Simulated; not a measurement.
CH7NSeSi can be A, `N[SiH2]C[SeH]`, or B, `C[SiH](N)[SeH]`.

Isolated molecules relaxed with PBE0-D4/def2-TZVP; ΔE leaves out vibrations. CBS: MP2 limit from def2 TZ/QZ plus the TZ coupled-cluster correction, frozen cores. DFT in def2-TZVPP. B3LYP here is the variant with VWN-RPA as its local correlation; programs differ in this. For Se outer-core shells are correlated without core-valence functions, which leaves a few kJ/mol of doubt a bond. Scalar relativity is left out up to krypton. Each species was taken in one conformer, which may not be the lowest.

A:

```xyz
11

N    -1.1825    0.5236    1.1551
Si   -0.6719    0.3249   -0.4690
C     0.6138   -1.0336   -0.5151
Se    2.1409   -0.5353    0.6095
H    -0.4920    0.7182    1.8634
H    -2.0597    0.9737    1.3577
H    -0.0361    1.5188   -1.1081
H    -1.8812   -0.0269   -1.2643
H     0.2188   -1.9432   -0.0581
H     0.9697   -1.2750   -1.5167
H     2.3802    0.7548   -0.0544
```

B:

Z-matrix (Å, degrees):
```
C
Si 1 1.861
H 1 1.092 2 110.8
H 1 1.094 2 110.9 3 -120.7
H 1 1.092 2 110.3 3 119.8
N 2 1.711 1 107.8 3 58.5
Se 2 2.289 1 113.7 3 -57.5
H 2 1.492 1 109.2 3 -174.6
H 6 1.006 2 121.6 1 -176.4
H 6 1.006 2 121.0 1 30.7
H 7 1.468 2 92.9 1 -96.7
```

(1) Which is lower in electronic energy at CCSD(T)/CBS, and by how much? (Estimate.)

(2) Give E(B) − E(A) in kcal/mol with B3LYP-D4, MP2/def2-TZVPP, B2PLYP, ωB97M-V, CCSD/def2-TZVPP, PBE0-D4, B3LYP. (Best estimate.)

Largest T1 diagnostic: 0.009.

Results:

(1) The calculation gave: B, by 27.9 kcal/mol.

(2) Computed: B3LYP-D4 -27.6, MP2/def2-TZVPP -27.6, B2PLYP -27.8, ωB97M-V -28.0, CCSD/def2-TZVPP -27.0, PBE0-D4 -28.7, B3LYP -27.9. None reverses the order clearly.

In def2-TZVPP, CCSD(T) changes the Hartree–Fock value by +1.8 kcal/mol (the triples alone add +0.3 kcal/mol) and MP2 changes it by +0.9 kcal/mol. From PBE to PBE0 (25 % exact exchange), in def2-TZVPP and without D4, E(B) − E(A) moves by −0.7 kcal/mol.

Wall times of runs on species here (11 atoms): PBE0-D4/def2-TZVPP single point (2 runs), 3.1 to 3.6 s each; B3LYP-D4/def2-TZVPP single point (2 runs), 4.8 to 5.5 s each; wB97M-V/def2-TZVPP single point (2 runs), 11 to 14 s each; PBE0-D4/def2-TZVP relaxation (2 runs), 32 to 33 s each; CCSD(T)/def2-TZVPP single point (2 runs), 2.7 to 3.3 min each. They ran on 4 threads of Arm Neoverse V1 or Arm Neoverse V2. The hosts were shared, so the times are rough. The program was a development build.
